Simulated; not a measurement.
Born–Oppenheimer molecular dynamics of ClF2H2NSi (7 atoms, charge 0, multiplicity 1). It starts from a relaxed structure.

The calculation used RKS LDA/6-31G.

```
ensemble        : NVT, Langevin thermostat
time step       : 0.5 fs
steps asked     : 100
set temperature : 1000 K
friction        : 0.5 /fs
seed            : 897227
```

Frames 0.5 fs apart, positions in Å, forces in eV/Å.

Velocities at 35 fs (Å/ps):

```
Si 1.15 -2.72 -1.80
N -9.93 12.10 6.40
H 65.59 -0.97 -47.11
H -48.80 61.97 -59.42
Cl 8.23 -0.01 -5.29
F 2.61 5.94 -5.62
F 1.80 -5.10 -3.50
```

```xyz
7
Properties=species:S:1:pos:R:3:forces:R:3 time_fs=35 energy_less_start_eV=0.368 T=1508
Si -0.004 0.021 0.092 -0.53 0.03 -3.61
N 0.091 -0.132 1.748 -0.16 0.23 -1.37
H -0.655 -0.486 2.264 -1.53 -0.83 1.60
H 0.830 0.342 2.179 1.50 0.70 1.42
Cl 2.086 0.182 -0.555 -0.87 0.11 0.19
F -0.922 1.317 -0.651 1.07 -1.39 1.00
F -0.726 -1.352 -0.662 0.52 1.15 0.77
7
Properties=species:S:1:pos:R:3:forces:R:3 time_fs=35.5 energy_less_start_eV=0.577 T=1220
Si -0.004 0.020 0.089 -0.54 0.00 -3.55
N 0.086 -0.128 1.751 1.38 0.91 -3.45
H -0.626 -0.477 2.240 -3.58 -1.87 3.16
H 0.813 0.368 2.148 2.05 1.10 1.85
Cl 2.090 0.181 -0.558 -0.93 0.11 0.21
F -0.922 1.320 -0.653 1.09 -1.42 1.01
F -0.725 -1.355 -0.663 0.53 1.17 0.78
7
Properties=species:S:1:pos:R:3:forces:R:3 time_fs=36 energy_less_start_eV=0.804 T=1094
Si -0.006 0.020 0.084 -0.51 -0.02 -3.33
N 0.081 -0.125 1.754 2.50 1.33 -5.27
H -0.615 -0.465 2.223 -5.23 -2.67 4.38
H 0.799 0.387 2.115 2.62 1.55 2.28
Cl 2.093 0.180 -0.561 -0.98 0.11 0.23
F -0.923 1.322 -0.653 1.09 -1.41 0.98
F -0.727 -1.355 -0.662 0.51 1.12 0.73
7
Properties=species:S:1:pos:R:3:forces:R:3 time_fs=36.5 energy_less_start_eV=0.845 T=1238
Si -0.007 0.018 0.077 -0.52 0.02 -3.01
N 0.077 -0.124 1.757 2.11 0.95 -5.74
H -0.624 -0.459 2.225 -5.14 -2.56 4.36
H 0.788 0.405 2.085 3.00 1.89 2.56
Cl 2.095 0.178 -0.564 -1.00 0.10 0.23
F -0.923 1.323 -0.656 1.10 -1.41 0.96
F -0.731 -1.352 -0.660 0.46 1.00 0.64
7
Properties=species:S:1:pos:R:3:forces:R:3 time_fs=37 energy_less_start_eV=0.693 T=1442
Si -0.007 0.016 0.070 -0.58 0.13 -2.72
N 0.074 -0.124 1.755 0.88 0.31 -4.84
H -0.647 -0.454 2.242 -3.62 -1.73 3.35
H 0.791 0.417 2.064 2.79 1.78 2.51
Cl 2.096 0.178 -0.564 -1.00 0.09 0.22
F -0.924 1.325 -0.662 1.12 -1.44 0.95
F -0.737 -1.349 -0.656 0.41 0.86 0.53
7
Properties=species:S:1:pos:R:3:forces:R:3 time_fs=37.5 energy_less_start_eV=0.517 T=1219
Si -0.006 0.014 0.062 -0.67 0.29 -2.51
N 0.075 -0.122 1.752 -0.65 -0.32 -3.35
H -0.676 -0.451 2.266 -1.60 -0.75 1.93
H 0.809 0.417 2.051 2.36 1.44 2.33
Cl 2.096 0.179 -0.564 -0.96 0.09 0.20
F -0.925 1.327 -0.668 1.17 -1.51 0.96
F -0.740 -1.348 -0.651 0.36 0.75 0.43
7
Properties=species:S:1:pos:R:3:forces:R:3 time_fs=38 energy_less_start_eV=0.405 T=1219
Si -0.004 0.011 0.058 -0.82 0.45 -2.37
N 0.076 -0.119 1.749 -1.26 -0.36 -1.83
H -0.703 -0.452 2.293 0.04 0.01 0.75
H 0.840 0.418 2.048 1.39 0.73 1.92
Cl 2.094 0.178 -0.562 -0.91 0.08 0.17
F -0.929 1.329 -0.672 1.23 -1.59 0.98
F -0.744 -1.347 -0.647 0.34 0.68 0.37
7
Properties=species:S:1:pos:R:3:forces:R:3 time_fs=38.5 energy_less_start_eV=0.392 T=1668
Si -0.004 0.009 0.054 -0.95 0.64 -2.22
N 0.075 -0.115 1.747 -1.13 -0.05 -0.51
H -0.732 -0.455 2.318 1.26 0.56 -0.14
H 0.873 0.431 2.050 0.07 -0.14 1.39
Cl 2.092 0.177 -0.562 -0.86 0.08 0.15
F -0.935 1.332 -0.675 1.30 -1.67 1.01
F -0.751 -1.343 -0.645 0.32 0.59 0.31
7
Properties=species:S:1:pos:R:3:forces:R:3 time_fs=39 energy_less_start_eV=0.485 T=1348
Si -0.005 0.007 0.051 -1.04 0.85 -2.08
N 0.075 -0.111 1.746 -1.16 0.09 0.53
H -0.760 -0.457 2.345 2.25 0.99 -0.90
H 0.903 0.445 2.049 -0.86 -0.73 1.04
Cl 2.090 0.176 -0.563 -0.84 0.07 0.14
F -0.941 1.335 -0.676 1.37 -1.75 1.03
F -0.760 -1.339 -0.643 0.28 0.48 0.25
7
Properties=species:S:1:pos:R:3:forces:R:3 time_fs=39.5 energy_less_start_eV=0.563 T=1112
Si -0.006 0.004 0.048 -1.06 1.05 -1.94
N 0.074 -0.106 1.744 -1.10 0.17 1.23
H -0.773 -0.458 2.369 2.71 1.20 -1.38
H 0.916 0.456 2.060 -1.37 -1.05 0.74
Cl 2.088 0.176 -0.567 -0.83 0.06 0.13
F -0.947 1.335 -0.677 1.40 -1.78 1.03
F -0.767 -1.334 -0.641 0.24 0.36 0.19
7
Properties=species:S:1:pos:R:3:forces:R:3 time_fs=40 energy_less_start_eV=0.555 T=764
Si -0.007 0.001 0.044 -0.99 1.18 -1.69
N 0.073 -0.101 1.743 -1.11 0.15 1.62
H -0.770 -0.456 2.390 2.79 1.24 -1.68
H 0.911 0.458 2.086 -1.46 -1.11 0.47
Cl 2.087 0.176 -0.568 -0.84 0.05 0.12
F -0.949 1.334 -0.675 1.40 -1.77 1.00
F -0.773 -1.331 -0.640 0.21 0.26 0.15
7
Properties=species:S:1:pos:R:3:forces:R:3 time_fs=40.5 energy_less_start_eV=0.509 T=886
Si -0.006 0.001 0.041 -0.97 1.24 -1.53
N 0.071 -0.095 1.742 -1.38 -0.06 1.86
H -0.758 -0.449 2.413 2.71 1.20 -1.93
H 0.893 0.450 2.111 -1.12 -0.89 0.36
Cl 2.088 0.176 -0.569 -0.84 0.04 0.12
F -0.947 1.333 -0.676 1.39 -1.76 0.99
F -0.777 -1.329 -0.640 0.21 0.23 0.15
```

Of the whole run (50 fs, mean temperature of the second half 1083 K): A run of 0.05 ps of so small a system gives no equilibrium averages. The friction is so strong that the motion is overdamped, so the time scale means little. Limits of this set-up: no polarisation functions.

The run took 97 s on 1 thread of Intel(R) Xeon(R) 6975P-C (Granite Rapids), with other jobs on the host, peak memory 0.11 GiB.
